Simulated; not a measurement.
The gradient vanishes at this geometry of [AlH2]+ (point group D∞h).

```xyz
3

Al     0.0002     0.0000    -0.0005
H      0.2450    -1.5318     0.0863
H     -0.2452     1.5318    -0.0859
```
Charge +1, spin multiplicity 1.

Q: A frequency calculation with PBE0/def2-TZVP, unrestricted as run follows. What does it show?

A: Minimum. Modes (cm⁻¹): 554, 555, 2017, 2111. No other multiplicity that converged ends lower. At this point <S²> = 0.00.
